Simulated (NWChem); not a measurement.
```json
[
 {"": "A", "SMILES": "CC(=O)OBF", "formula": "C2H4BFO2", "geometry optimised at": "PBE0/def2-SVP"},
 {"": "B", "SMILES": "CB(N)F", "formula": "CH5BFN", "geometry optimised at": "PBE-D3(BJ)/def2-SVP"},
 {"": "C", "SMILES": "CC1OC(=O)O1", "formula": "C3H4O3", "geometry optimised at": "PBE0/def2-SVP"},
 {"": "D", "SMILES": "O[Si][SiH3]", "formula": "Si2H4O, singlet", "geometry optimised at": "PBE-D3(BJ)/def2-SVP"}
]
```

Q: Rank by dipole moment, lowest first, as NWChem gives it at TPSS/cc-pVTZ. Flexible species stand in one conformer each, which need not be the lowest.

A: D (0.86 D), B (2.20 D), A (2.66 D), C (4.23 D)
